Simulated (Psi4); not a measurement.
Input for Psi4:
```
memory 2 GB

molecule mol {
0 2
C     1.532999    0.714509   -0.079825
C     0.060960    0.703789   -0.227148
S    -0.805172   -0.736694    0.183518
H    -2.028457   -0.249353   -0.032406
H    -0.412016    1.361714   -0.934643
H     1.879380    1.727720    0.127027
H     1.836955    0.060930    0.735667
H     2.043143    0.376296   -0.990087
}

set {
  basis 3-21g
  reference uhf
}

energy('lccd')
print_variables()
```

What does this run give for the MP2 correlation energy, total energy, number of basis functions, SCF-reference <S^2>, nuclear repulsion energy?


The MP2 correlation energy comes out as -0.2289 Eh. The total energy is -12897.6710 eV and the number of basis functions is 41. The SCF-reference <S^2> is 0.764 and the nuclear repulsion energy is 100.2777 Eh.

These values belong to the state on which the SCF converged, which isn't shown to be the lowest.
